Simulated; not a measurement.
The numbers below are computed, except where a source is named.
The seaborgium ion Sg2+ inside a hard spherical wall (all orbitals vanish at R), configuration held at [Rn] 5f14 6d3 7s1 and not refilled when levels cross. Code: a radial shooting solver on a logarithmic mesh with Libxc functionals. Model: scalar-relativistic Kohn-Sham, PBE, spin-polarised, spherical densities, finite nucleus; open shells are filled with parallel spins first (spin-orbit coupling, left out, can overturn this in heavy ions); Fermi nuclear charge, rms radius 5.97 fm (estimated from 0.836 A^(1/3) + 0.57 fm). Eigenvalues in eV for spin up, with the zero of energy where the potential of the charges vanishes at infinity; a dash marks a level that is unbound or too diffuse for the functional's potential to be trusted. A positive occupied level is held by the wall or, in an anion where self-interaction has pushed it up, behind a barrier. The pressure on the wall is -dE/dV.

| R (bohr) | E (hartree) | kinetic (hartree) | e(6p) | e(5f) | e(7s) | e(6d) | e(7p, empty) | e(7d, empty) | pressure (GPa) |
|---|---|---|---|---|---|---|---|---|---|
| free | -40453.5516 | 51248.355 | -58.892 | -47.923 | -22.723 | -21.147 | -13.781 | - | 0 |
| 20 | -40453.5516 | 51248.355 | -58.892 | -47.923 | -22.723 | -21.147 | -13.781 | - | < 0.0001 |
| 15 | -40453.5516 | 51248.355 | -58.892 | -47.923 | -22.723 | -21.147 | -13.781 | - | < 0.0001 |
| 10 | -40453.5516 | 51248.355 | -58.892 | -47.923 | -22.723 | -21.147 | -13.779 | -6.613 | < 0.0001 |
| 8 | -40453.5515 | 51248.356 | -58.886 | -47.917 | -22.718 | -21.142 | -13.729 | -5.896 | 0.00737 |
| 6 | -40453.5460 | 51248.419 | -58.719 | -47.737 | -22.536 | -20.989 | -12.965 | -2.305 | 0.703 |
| 3 | -40452.0916 | 51256.193 | -49.851 | -37.561 | -0.930 | -8.803 | 25.403 | 62.907 | 764 |
| 1.5 | -40389.8652 | 51507.212 | 100.49 | 74.400 | 387.84 | 198.76 | 504.47 | 620.11 | 216000 |

Time and hardware: 8 timed runs behind this needed 0.35 to 0.48 s of wall time each (median 0.39 s), on one thread (processor not recorded).
